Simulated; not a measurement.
Results of a calculation; reference values are marked as such.
All-electron atom: Ru in [Kr] 4d7 5s1. Code: a radial shooting solver on a logarithmic mesh with Libxc functionals. Model: scalar-relativistic Kohn-Sham, r2SCAN, spin-polarised, spherical densities, finite nucleus; open shells are filled with parallel spins first (spin-orbit coupling, left out, can overturn this in heavy ions); meta-GGA in the generalised Kohn-Sham scheme; Fermi nuclear charge, rms radius 4.4809 fm.

Normalised radial functions P(r) = r R(r), r in bohr:

r           4p up
0.003214   0.0046
0.00432    0.0079
0.005809   0.0133
0.00781    0.0224
0.0105     0.0372
0.01412    0.0607
0.01883    0.0953
0.02531    0.1462
0.03403    0.2130
0.04576    0.2884
0.06152    0.3500
0.08271    0.3561
0.1112     0.2529
0.1495     0.0112
0.201     -0.3138
0.2681    -0.5437
0.3605    -0.4729
0.4846    -0.0159
0.6516     0.6157
0.876      1.0316
1.178      0.9914
1.583      0.6374
2.129      0.2810
2.862      0.0823
3.818      0.0159
5.133      0.0016
6.901      0.0001
9.278      0.0000
12.47      0.0000

4p up: eigenvalue -48.739 eV, 2 radial nodes at r = 0.151, 0.488 bohr, <r> = 1.13 bohr, 90 % of the charge inside 1.68 bohr.

The run behind this took 0.26 s (wall time) on one thread (processor not recorded).
